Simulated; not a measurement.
One start relaxed at several levels (unnamed code in def2-TZVP; correlated levels with the program's default frozen cores; r2SCANh unrestricted, CAM-B3LYP unrestricted, MP2 restricted, CCSD(T) restricted): LiCl, multiplicity 1.

```xyz
2

Li    -0.6159    -0.5437    -0.5679
Cl     0.6159     0.5437     0.5679
```
Charge 0, spin multiplicity 1.

MP2 started from a stationary point reached with r2SCANh/def2-TZVP; CCSD(T) started from a stationary point reached with r2SCANh/def2-TZVP. Bonds are judged by distance (1.2 times the sum of covalent radii, 1.32 for bridging hydrogen, 1.5 where pieces are held stiffly; atoms across a flat four-ring of two O, N, S or halogen bridges, and doubly bridged s-block atoms, are not joined).

```json
[
 {"level": "r2SCANh", "first stationary point": "minimum", "lowering from it (kcal/mol)": "0.0", "final structure": "same bonds", "point group": "C∞v", "Cl–Li bonds (Å)": "2.023", "lowest mode (cm⁻¹)": "650", "rough cost (core-s, shared machine)": "20"},
 {"level": "CAM-B3LYP", "first stationary point": "minimum", "lowering from it (kcal/mol)": "0.0", "final structure": "same bonds", "point group": "C∞v", "Cl–Li bonds (Å)": "2.007", "lowest mode (cm⁻¹)": "662", "rough cost (core-s, shared machine)": "10"},
 {"level": "MP2", "first stationary point": "minimum", "lowering from it (kcal/mol)": "0.0", "final structure": "same bonds", "point group": "C∞v", "Cl–Li bonds (Å)": "2.029", "lowest mode (cm⁻¹)": "650", "rough cost (core-s, shared machine)": "6 (from a pre-relaxed start)"},
 {"level": "CCSD(T)", "first stationary point": "minimum", "lowering from it (kcal/mol)": "0.0", "final structure": "same bonds", "point group": "C∞v", "Cl–Li bonds (Å)": "___", "lowest mode (cm⁻¹)": "___", "rough cost (core-s, shared machine)": "20 (from a pre-relaxed start)"}
]
```

Question: Estimate the withheld CCSD(T) entries.

Answer: 
- CCSD(T), Cl–Li bonds (Å): 2.027
- CCSD(T), lowest mode (cm⁻¹): 651

No other multiplicity that converged ends lower.
r2SCANh, CAM-B3LYP: At the end point <S²> = 0.00.
MP2, CCSD(T): Frozen core orbitals: 5, fewer than the noble-gas cores hold.
